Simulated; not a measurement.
Species: Db9+. Configuration: [Rn] 5f10.

Method: scalar-relativistic Kohn-Sham, r2SCAN, spin-polarised, spherical densities, finite nucleus; open shells are filled with parallel spins first (spin-orbit coupling, left out, can overturn this in heavy ions); meta-GGA in the generalised Kohn-Sham scheme; Fermi nuclear charge, rms radius 5.96 fm (estimated from 0.836 A^(1/3) + 0.57 fm); computed with a radial shooting solver on a logarithmic mesh with Libxc functionals.

Energy parts (eV):
part                       energy
total                 -1072974.39
kinetic                1350830.01
electron-nucleus      -2783260.55
Hartree                 375707.92
exchange-correlation    -16251.77

Orbitals (lengths in bohr, moments of r in powers of bohr; <r^-3> diverges for s and p1/2):
orbital,occ.,eigenvalue (eV),<1/r>,<r>,<r^-3>
1s down,1,-161946.4,159.7,0.01105,-
1s up,1,-161946.4,159.7,0.01105,-
2s up,1,-32126.50,37.75,0.04634,-
2s down,1,-32126.49,37.75,0.04634,-
2p up,3,-25208.64,28.73,0.04520,85410
2p down,3,-25208.61,28.73,0.04520,85410
3s up,1,-8577.105,13.68,0.1202,-
3s down,1,-8575.828,13.68,0.1202,-
3p up,3,-6706.503,11.21,0.1278,21900
3p down,3,-6705.098,11.21,0.1278,21900
3d up,5,-5406.237,10.19,0.1173,2101
3d down,5,-5405.146,10.19,0.1173,2101
4s up,1,-2472.395,5.992,0.2570,-
4s down,1,-2471.830,5.989,0.2571,-
4p up,3,-1863.418,5.050,0.2831,6178
4p down,3,-1863.116,5.048,0.2831,6174
4d up,5,-1365.491,4.538,0.2924,554.4
4d down,5,-1365.061,4.537,0.2924,554.0
4f up,7,-879.9103,4.189,0.2804,129.0
4f down,7,-878.8754,4.188,0.2803,128.9
5s up,1,-709.0326,2.792,0.5161,-
5s down,1,-705.8205,2.801,0.5150,-
5p up,3,-511.1610,2.351,0.5870,1658
5p down,3,-506.8962,2.358,0.5860,1671
5d up,5,-333.9576,2.009,0.6647,130.7
5d down,5,-329.2547,2.013,0.6644,131.4
6s up,1,-220.6561,1.293,1.047,-
6s down,1,-217.7855,1.280,1.055,-
5f up,7,-167.4715,1.589,0.8126,21.36
6p up,3,-163.8862,1.060,1.240,373.6
5f down,3,-163.0529,1.582,0.8180,21.21
6p down,3,-162.1211,1.049,1.249,363.2

The highest occupied level is 6p down at -162.12 eV. For comparison, the ionisation energy in NIST's Atomic Spectra Database is 172 eV (theoretical). In exact Kohn-Sham theory the highest level is minus the ionisation energy, but local and semilocal functionals leave it too shallow, through self-interaction and a potential that decays too fast; potentials with the right tail come closer. Summed over all electrons, <r^2> = 31.62 bohr^2, which gives a Langevin (diamagnetic) susceptibility term of -25 x 10^-6 cm^3/mol. The spin density at the nucleus is -20.4 e/bohr^3 (1s 0.1, 2s -4.6, 3s -75.0, 4s 94.5, 5s -215.6, 6s 180.2). The electron density at the nucleus is 2.136e+07 e/bohr^3 (large components only). The density falls to 0.001 e/bohr^3 at r = 2.58 bohr. Spin moment in Bohr magnetons: 4.

The run behind this took 0.33 s of wall time on one thread (processor not recorded).
